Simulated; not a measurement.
`[F][GeH2][C](F)(F)F`. The species carries charge 0 and has multiplicity 1. The geometry is a stationary point of PBE0-D4/def2-TZVP.

```xyz
8

F    -1.595    0.635    1.342
Ge    0.007    0.070    0.999
C     0.082   -0.100   -0.999
F    -0.816   -0.973   -1.469
F     1.299   -0.535   -1.376
F    -0.131    1.068   -1.616
H     0.164   -1.307    1.647
H     0.990    1.141    1.471
```

Question: What is the dipole moment at r2SCAN/def2-TZVPP? (An estimate is asked.)

Answer: Computed: 2.26 D, with components (1.69, -0.47, 1.42) D in this frame, pointing from negative to positive charge.

Question: And with PBE, B3LYP, ωB97M-V? (An estimate is asked.)

Answer: Computed: PBE 2.14 D, B3LYP 2.38 D, ωB97M-V 2.42 D.

Question: Give the Mulliken charges with r2SCAN, B3LYP, PBE in def2-TZVPP. (Best estimate.)

Answer: the program gave:
| atom | r2SCAN | B3LYP | PBE |
| --- | --- | --- | --- |
| F1 | -0.37 | -0.37 | -0.33 |
| Ge2 | 0.46 | 0.44 | 0.39 |
| C3 | 0.40 | 0.42 | 0.30 |
| F4 | -0.16 | -0.17 | -0.12 |
| F5 | -0.17 | -0.18 | -0.13 |
| F6 | -0.16 | -0.17 | -0.12 |
| H7 | 0.00 | 0.01 | 0.00 |
| H8 | 0.00 | 0.01 | 0.00 |

B3LYP here is the variant with VWN-RPA as its local correlation; programs differ in this.

Wall times of runs on this molecule (8 atoms): PBE0-D4/def2-TZVPP single point, 2.8 s; B97M-V/def2-TZVPP single point, 7 s; wB97M-V/def2-TZVPP single point, 10 s; PBE0-D4/def2-TZVP relaxation, 29 s; PBE0-D4/def2-TZVP vibrational analysis, 2.3 min. They ran on 4 threads of Arm Neoverse V1. The hosts were shared with other jobs. The program was a development build.
